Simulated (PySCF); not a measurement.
**Electron correlation in Lr+ (lawrencium, charge +1)**

[Rn] 5f14 6d1 7s1, 7s spin antiparallel (an excited configuration). All numbers are calculated (PySCF 2.14, the spin-free X2C one-electron Hamiltonian (Gaussian nucleus), in cc-pVDZ-X2C). Frozen: [Xe] 4f14 5d10; 24 electrons correlated.

MP2 pair energies summed by pair of shells (mhartree):

```json
{"pair": "5f-5f", "energy": "-473.20", "share (%)": "46.4"}
{"pair": "5f-6p", "energy": "-292.74", "share (%)": "28.7"}
{"pair": "6p-6p", "energy": "-89.45", "share (%)": "8.8"}
{"pair": "5f-6s", "energy": "-57.31", "share (%)": "5.6"}
{"pair": "6s-6p", "energy": "-21.32", "share (%)": "2.1"}
{"pair": "5f-6d", "energy": "-19.07", "share (%)": "1.9"}
{"pair": "6p-7s", "energy": "-18.04", "share (%)": "1.8"}
{"pair": "6p-6d", "energy": "-17.96", "share (%)": "1.8"}
{"pair": "5f-7s", "energy": "-15.94", "share (%)": "1.6"}
{"pair": "6d-7s", "energy": "-8.75", "share (%)": "0.9"}
{"pair": "6s-6s", "energy": "-3.85", "share (%)": "0.4"}
{"pair": "6s-6d", "energy": "-1.52", "share (%)": "0.1"}
{"pair": "6s-7s", "energy": "-0.80", "share (%)": "0.1"}
```

Total MP2 correlation energy: -1019.9 mhartree.

Same-spin part -397.39 and opposite-spin part -622.55 mhartree; SCS-MP2 scales them by 1/3 and 6/5 to -879.52 mhartree.
